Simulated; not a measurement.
Input and output for `FCCCC(F)F`.

```yaml
crystal:
  periodic: [false, false, false]
  atoms:
    - {symbol: F, position_ang: [-0.227400, 0.916046, -1.844070]}
    - {symbol: C, position_ang: [-0.636716, -0.378260, -1.552909]}
    - {symbol: C, position_ang: [0.113692, -0.928690, -0.367462]}
    - {symbol: C, position_ang: [-0.136940, -0.196731, 0.944569]}
    - {symbol: C, position_ang: [0.562674, 1.132888, 1.058123]}
    - {symbol: F, position_ang: [0.295656, 1.677136, 2.277066]}
    - {symbol: F, position_ang: [1.911283, 0.955598, 0.990061]}
    - {symbol: H, position_ang: [-0.457542, -0.984546, -2.445197]}
    - {symbol: H, position_ang: [-1.714332, -0.340809, -1.359966]}
    - {symbol: H, position_ang: [1.184590, -0.946288, -0.588905]}
    - {symbol: H, position_ang: [-0.197335, -1.972377, -0.254226]}
    - {symbol: H, position_ang: [0.212178, -0.801078, 1.786582]}
    - {symbol: H, position_ang: [-1.207426, -0.023289, 1.091746]}
    - {symbol: H, position_ang: [0.284719, 1.861100, 0.293589]}
basis:
  gaussian: {orbitals: aug-cc-pVTZ, point_charges: [{charge: 1.00, position_ang: [6.210, -0.201, -0.789]}]}
total_charge: -1
magnetization: {spin_polarized: true, initial_magnetization: 1}
hamiltonian: {xc: {name: B97}, pseudopotentials: {relativity: scalar}}
output: {forces: true}
```

```sh
$ dft run in.yaml --threads 4 --pin off --events-out ev --progress --plain --max-ram 11315MiB
```

It prints (some lines left out):

```
Functional definition: B97
  name "B97"
  cite "Becke, J. Chem. Phys. 107, 8554 (1997) doi:10.1063/1.475007"
  parameter cx = 0.1943
  parameter cx0 = 0.8094
  parameter cx1 = 0.5073
  parameter cx2 = 0.7481
  parameter css0 = 0.1737
  parameter css1 = 2.3487
  parameter css2 = -2.4868
  parameter cos0 = 0.9454
  parameter cos1 = 0.7471
  parameter cos2 = -4.5961
  exchange = spin_sum(e_x_unif_s*poly(b97_u_x, cx0, cx1, cx2)) + cx*exact_x
  correlation = spin_sum(e_c_pw_same_spin*poly(b97_u_same, css0, css1, css2))
      + integral(e_c_pw_opposite_spin*poly(b97_u_opposite, cos0, cos1, cos2))
1854 factors; their error is unknown
mean field evaluation 1: about -12420.6485 eV, gradient 3.5e1 eV
mean field evaluation 2: about -12418.1898 eV, gradient 4.1e1 eV
mean field evaluation 4: about -12425.9332 eV, gradient 2.5e0 eV
mean field evaluation 8: about -12425.9662 eV, gradient 6.6e-2 eV
mean field evaluation 16: about -12425.8986 eV, gradient 8.9e-3 eV
a density is far from that of the atoms, so the factors are made again for it
2884 factors; integrals over basis functions are off by at most 1.1e-3 eV
mean field -12425.89629777 eV, -456.6432663680 hartree, gradient 8.5e-5 eV, S^2 0.750048; 0 other end points of the search recorded, 0 dependent functions left out
the calculation of the forces begins
reference -12425.89638999 eV, -456.6432697571 hartree; 30, 29 occupied and 453, 454 virtual orbitals, 2884 factors
Total energy: -12425.89638999 eV, -456.6432697571 hartree
Relativity: scalar
Atom 0 at    -0.227400     0.916046    -1.844070 Å, force     0.077773     0.384551    -0.133780 eV/Å
Atom 1 at    -0.636716    -0.378260    -1.552909 Å, force    -0.278000    -0.455089    -0.213224 eV/Å
Atom 2 at     0.113692    -0.928690    -0.367462 Å, force     0.912286    -0.236930    -0.121207 eV/Å
Atom 3 at    -0.136940    -0.196731     0.944569 Å, force    -0.320404    -0.169351     0.097237 eV/Å
Atom 4 at     0.562674     1.132888     1.058123 Å, force    -0.174078     0.037919    -0.244913 eV/Å
Atom 5 at     0.295656     1.677136     2.277066 Å, force    -0.088723     0.238141     0.422213 eV/Å
Atom 6 at     1.911283     0.955598     0.990061 Å, force     0.395547     0.033442    -0.011150 eV/Å
Atom 7 at    -0.457542    -0.984546    -2.445197 Å, force     0.160350     0.088775     0.036657 eV/Å
Atom 8 at    -1.714332    -0.340809    -1.359966 Å, force    -0.033663     0.006797     0.012283 eV/Å
Atom 9 at     1.184590    -0.946288    -0.588905 Å, force     0.551048     0.405968     0.235072 eV/Å
Atom 10 at    -0.197335    -1.972377    -0.254226 Å, force     0.013450    -0.033337    -0.024052 eV/Å
Atom 11 at     0.212178    -0.801078     1.786582 Å, force     0.044065    -0.016141    -0.006765 eV/Å
Atom 12 at    -1.207426    -0.023289     1.091746 Å, force    -0.029684    -0.008260     0.000128 eV/Å
Atom 13 at     0.284719     1.861100     0.293589 Å, force     0.021565     0.015535     0.004342 eV/Å
Dipole moment:    -4.389309     0.907423     1.028601 e Å
```

Hardware: 4 threads of an Arm Neoverse V2 on a shared host. Wall time 110 s, peak host memory 4.3 GiB.
